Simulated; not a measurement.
The gradient vanishes at this geometry of C2H8AlN (point group Cs).

```xyz
12

C     -0.9013    -0.7235    -0.0836
Al     1.0056    -0.8966     0.3332
N      2.0366     0.5437     0.3446
C     -1.4054     0.6873    -0.3877
H     -1.1200    -1.3922    -0.9270
H     -1.4664    -1.1537     0.7541
H      1.7099    -2.2800     0.6727
H      1.7286     1.4830     0.1507
H      3.0231     0.5384     0.5479
H     -1.2421     1.3650     0.4552
H     -0.8918     1.1227    -1.2496
H     -2.4769     0.7061    -0.6104
```
Charge 0, spin multiplicity 1.

Minimum or saddle, according to PBE0/def2-TZVP, restricted?

Minimum. Vibrational wavenumbers (cm⁻¹): 65, 110, 195, 294, 341, 434, 505, 548, 589, 619, 736, 830 (the lowest ones).
